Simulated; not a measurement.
Geometry (Å), basis 6-31G*:
```xyz
10

C     -1.97383     0.22696     0.26162
C     -1.61088    -1.08532     0.28719
O     -0.32542    -1.29716     0.12052
C      0.24871    -0.03161    -0.03279
C     -0.74043     0.91009     0.05031
C      1.68065     0.02306    -0.23531
O      2.29298     1.05846    -0.38059
H     -2.95910     0.64047     0.37481
H     -0.58845     1.97355    -0.03251
H      2.18170    -0.96340    -0.24786
```

Output of a run of the program:

```
WARN dft: RAYON_NUM_THREADS=4 ignored (pool sized by the plan → 4); use --threads N
Functional definition: PBE0
integrals: 0.07 GiB planned
1074 factors; integrals over basis functions are off by at most 1.6e-3 eV
mean field: 0.76 GiB planned
mean field evaluation 1: about -9308.0742 eV, gradient 3.5e1 eV
mean field evaluation 2: about -9282.0465 eV, gradient 7.9e1 eV
mean field evaluation 4: about -9313.0747 eV, gradient 5.9e0 eV
mean field evaluation 8: about -9313.6170 eV, gradient 9.8e-1 eV
mean field evaluation 16: about -9313.6233 eV, gradient 1.0e-2 eV
mean field -9313.62333278 eV, -342.2693444791 hartree, gradient 7.4e-5 eV, S^2 0.766255; 0 other end points of the search recorded, 0 dependent functions left out
reference -9313.62334915 eV, -342.2693450808 hartree; 25, 24 occupied and 86, 87 virtual orbitals, 1074 factors
Total energy: -9313.62334915 eV, -342.2693450808 hartree
```

**Question.** Write an input that produces this run.

**Answer.** Several could match; the one computed here: 
Input:
```yaml
crystal:
  periodic: [false, false, false]
  atoms:
    - {symbol: C, position_ang: [-1.97382677, 0.22696237, 0.26162228]}
    - {symbol: C, position_ang: [-1.61087986, -1.08532423, 0.28718664]}
    - {symbol: O, position_ang: [-0.32541753, -1.29716267, 0.12051672]}
    - {symbol: C, position_ang: [0.24870522, -0.03160963, -0.03279016]}
    - {symbol: C, position_ang: [-0.74043031, 0.91008666, 0.05030731]}
    - {symbol: C, position_ang: [1.68065229, 0.02305711, -0.23530564]}
    - {symbol: O, position_ang: [2.29298358, 1.05845570, -0.38058643]}
    - {symbol: H, position_ang: [-2.95910483, 0.64047378, 0.37480889]}
    - {symbol: H, position_ang: [-0.58844774, 1.97354823, -0.03251414]}
    - {symbol: H, position_ang: [2.18170079, -0.96339996, -0.24785964]}
basis:
  gaussian:
    orbitals: 6-31G*
hamiltonian:
  xc: {name: PBE0}
magnetization: {spin_polarized: true, initial_magnetization: 1}
```
